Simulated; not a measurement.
Program: an electronic-structure code.

Input:

```yaml
crystal:
  periodic: [false, false, false]
  atoms:
    - { symbol: Ge, position_ang: [0.722831, -0.074769, -0.320726] }
    - { symbol: F, position_ang: [1.028595, 0.116745, 1.351759] }
    - { symbol: F, position_ang: [2.24229, 0.056764, -1.096259] }
    - { symbol: Cl, position_ang: [-0.529999, 1.485101, -0.99102] }
    - { symbol: Cl, position_ang: [-0.082165, -1.989074, -0.67777] }
    - { symbol: Si, position_ang: [-3.276636, 0.081433, 1.484264] }
    - { symbol: H, position_ang: [-3.394379, -0.525835, 0.125277] }
    - { symbol: H, position_ang: [-4.149938, -0.662622, 2.439283] }
    - { symbol: H, position_ang: [-3.695961, 1.512694, 1.430804] }
    - { symbol: H, position_ang: [-1.858839, -0.000437, 1.94659] }
magnetization:
  spin_polarized: true
  initial_magnetization: 1
basis:
  gaussian: { orbitals: def2-SVP }
hamiltonian:
  xc: pbe0
neb:
  order_check: false
  images: 7
  f_tol: 0.05
  max_iterations: 8
  final_atoms:
    - { symbol: Ge, position_ang: [-0.70015409, -0.22908393, -0.38755156] }
    - { symbol: F, position_ang: [-0.44968078, 0.96809487, 2.42871448] }
    - { symbol: F, position_ang: [0.71479095, -0.39100794, 0.66978526] }
    - { symbol: Cl, position_ang: [-0.23975557, 1.47454875, -1.59955175] }
    - { symbol: Cl, position_ang: [-0.57244318, -1.98367416, -1.61362591] }
    - { symbol: Si, position_ang: [-2.70916273, -0.07790844, 0.89125118] }
    - { symbol: H, position_ang: [-3.7742601, -0.55263379, -0.04010842] }
    - { symbol: H, position_ang: [-2.56907493, -1.01280137, 2.03845068] }
    - { symbol: H, position_ang: [-2.9288917, 1.33696399, 1.27903283] }
    - { symbol: H, position_ang: [0.23443115, 0.46750201, 2.02580521] }
  initial_path:
    images:
      - { positions_ang: [[0.722831, -0.074769, -0.320726], [1.028595, 0.116745, 1.351759], [2.24229, 0.056764, -1.096259], [-0.529999, 1.485101, -0.99102], [-0.082165, -1.989074, -0.67777], [-3.276636, 0.081433, 1.484264], [-3.394379, -0.525835, 0.125277], [-4.149938, -0.662622, 2.439283], [-3.695961, 1.512694, 1.430804], [-1.858839, -0.000437, 1.94659]] }
      - { positions_ang: [[0.54201083, -0.05548599, -0.24079953], [0.77172309, 0.09114132, 1.52105525], [2.07754385, 0.04408233, -0.96261087], [-0.66114599, 1.56503927, -0.93080271], [-0.32128015, -1.94631747, -0.69052876], [-3.07662542, 0.06015337, 1.31918033], [-3.36108658, -0.62492567, 0.09496561], [-3.74365156, -0.60561546, 2.38397006], [-3.52972374, 1.47010746, 1.25105737], [-1.69196531, 0.00182086, 1.94671525]] }
      - { positions_ang: [[0.36119065, -0.03620297, -0.16087307], [0.51485117, 0.06553764, 1.6903515], [1.9127977, 0.03140065, -0.82896273], [-0.79229299, 1.64497753, -0.87058542], [-0.5603953, -1.90356094, -0.70328752], [-2.87661484, 0.03887373, 1.15409667], [-3.32779416, -0.72401635, 0.06465423], [-3.33736513, -0.54860892, 2.32865712], [-3.36348649, 1.42752092, 1.07131075], [-1.52509162, 0.00407872, 1.94684049]] }
      - { positions_ang: [[0.18037048, -0.01691996, -0.0809466], [0.25797926, 0.03993395, 1.85964774], [1.74805155, 0.01871898, -0.6953146], [-0.92343998, 1.7249158, -0.81036814], [-0.79951046, -1.86080442, -0.71604629], [-2.67660426, 0.0175941, 0.989013], [-3.29450175, -0.82310702, 0.03434284], [-2.93107869, -0.49160238, 2.27334418], [-3.19724923, 1.38493437, 0.89156412], [-1.35821793, 0.00633658, 1.94696574]] }
      - { positions_ang: [[-0.00044969, 0.00236305, -0.00102014], [0.00110735, 0.01433027, 2.02894399], [1.5833054, 0.0060373, -0.56166647], [-1.05458697, 1.80485407, -0.75015085], [-1.03862561, -1.81804789, -0.72880505], [-2.47659367, -0.00368553, 0.82392934], [-3.26120933, -0.9221977, 0.00403146], [-2.52479226, -0.43459584, 2.21803124], [-3.03101197, 1.34234783, 0.71181749], [-1.19134424, 0.00859443, 1.94709099]] }
      - { positions_ang: [[-0.17537579, -0.05549869, -0.09765299], [-0.11158968, 0.25277142, 2.12888661], [1.36617679, -0.09322401, -0.25380353], [-0.85087912, 1.72227774, -0.96250107], [-0.92208, -1.85945445, -0.95001026], [-2.53473594, -0.02224126, 0.8407598], [-3.38947202, -0.82980672, -0.00700351], [-2.53586293, -0.57914722, 2.1731361], [-3.0054819, 1.34100187, 0.85362133], [-0.83490039, 0.12332133, 1.96676954]] }
      - { positions_ang: [[-0.35030189, -0.11336044, -0.19428585], [-0.22428672, 0.49121257, 2.22882924], [1.14904817, -0.19248532, 0.0540594], [-0.64717127, 1.63970141, -1.1748513], [-0.8055344, -1.90086102, -1.17121548], [-2.5928782, -0.04079699, 0.85759026], [-3.51773471, -0.73741574, -0.01803848], [-2.5469336, -0.72369861, 2.12824096], [-2.97995184, 1.33965591, 0.99542516], [-0.47845654, 0.23804822, 1.9864481]] }
      - { positions_ang: [[-0.52522799, -0.17122218, -0.29091871], [-0.33698375, 0.72965372, 2.32877186], [0.93191956, -0.29174663, 0.36192233], [-0.44346342, 1.55712508, -1.38720153], [-0.68898879, -1.94226759, -1.3924207], [-2.65102047, -0.05935272, 0.87442072], [-3.64599741, -0.64502476, -0.02907345], [-2.55800426, -0.86824999, 2.08334582], [-2.95442177, 1.33830995, 1.13722899], [-0.1220127, 0.35277512, 2.00612665]] }
      - { positions_ang: [[-0.70015409, -0.22908393, -0.38755156], [-0.44968078, 0.96809487, 2.42871448], [0.71479095, -0.39100794, 0.66978526], [-0.23975557, 1.47454875, -1.59955175], [-0.57244318, -1.98367416, -1.61362591], [-2.70916273, -0.07790844, 0.89125118], [-3.7742601, -0.55263379, -0.04010842], [-2.56907493, -1.01280137, 2.03845068], [-2.9288917, 1.33696399, 1.27903283], [0.23443115, 0.46750201, 2.02580521]] }
```

Run as:

```bash
$ dft run input.yaml --threads 4 --pin off --max-ram 5120MiB --backend cpu --events-out ev --progress --plain --runs-dir out
```

What happens when this is run?

The program refused the input.

```
Error: a molecule whose nuclei and cores have a total charge of 102 cannot have a net charge of 0 together with 1 unpaired electrons
```

Time and hardware: the PBE0/def2-SVP path search behind this (10 atoms in its input) lasted 0.04 s of wall time on 4 threads of AMD EPYC 7R32 (Zen 2). The host was shared with other jobs. The program was a development build.
